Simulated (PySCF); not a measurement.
C3H8O2, charge +1, doublet, geometry from GFN2-xTB (a state made from the parent by changing its charge; the spin is typed, not shown lowest); MN15/3-21G (PySCF).

This input is right and runs as meant.

PySCF was given this input:
```python
from pyscf import gto, scf, dft

mol = gto.Mole()
mol.atom = '''
    C     1.81426179    0.09406184    0.39240456
    C     0.44933079    0.41970845   -0.12989931
    O    -0.26653974    1.33745720    0.54478004
    C    -0.47729955   -1.00567937   -0.14957349
    O    -1.60068711   -0.83176109   -0.84307436
    H     2.43337789    0.99299772    0.30055944
    H     1.80659021   -0.18341774    1.44661806
    H     2.29308471   -0.69394527   -0.18094597
    H     0.42551817    0.67055383   -1.20030474
    H     0.04101484    1.49507836    1.45425721
    H     0.16087263   -1.72346247   -0.67132052
    H    -0.60421294   -1.22951919    0.91565746
    H    -2.33618881   -0.42239982   -0.35575692
'''
mol.basis = '3-21g'
mol.charge = 1
mol.spin = 1
mol.verbose = 4
mol.build()

mf = dft.UKS(mol)
mf.xc = 'mn15'
mf.kernel()
```

It converges to -267.10746 Eh.

Edit:
```diff
 mol.charge = 1
-mol.spin = 1
+mol.spin = 2
 mol.build()
```

### Question
What happens when this is run?

### Answer
spin was given the multiplicity 2S+1, but PySCF reads 2S. The program stops before any SCF cycle: `RuntimeError: Electron number 41 and spin 2 are not consistent`.

Edit:
```diff
-    H     2.29308471   -0.69394527   -0.18094597
```

### Question
What does the program do after this edit?

### Answer
The line of atom 8 (H) was lost. The program stops before any SCF cycle: `RuntimeError: Electron number 40 and spin 1 are not consistent`.

Edit:
```diff
-    C    -0.47729955   -1.00567937   -0.14957349
+Cc    -0.47729955   -1.00567937   -0.14957349
```

### Question
Predict the outcome of the edited job.

### Answer
The element symbol of atom 4 was typed as Cc. The program stops before any SCF cycle: `RuntimeError: Unsupported atom symbol CC`.

Edit:
```diff
 mf.xc = 'mn15'
+mf.max_cycles = 200
+mf.conv_tol = 1e-2
 mf.kernel()
```

### Question
What happens when this is run?

### Answer
mf.max_cycles is no attribute (max_cycle is), and conv_tol is loose. The run ends without an error, but with the wrong result: -267.10608 Eh against -267.10746 Eh for the correct input (0.86 kcal/mol).
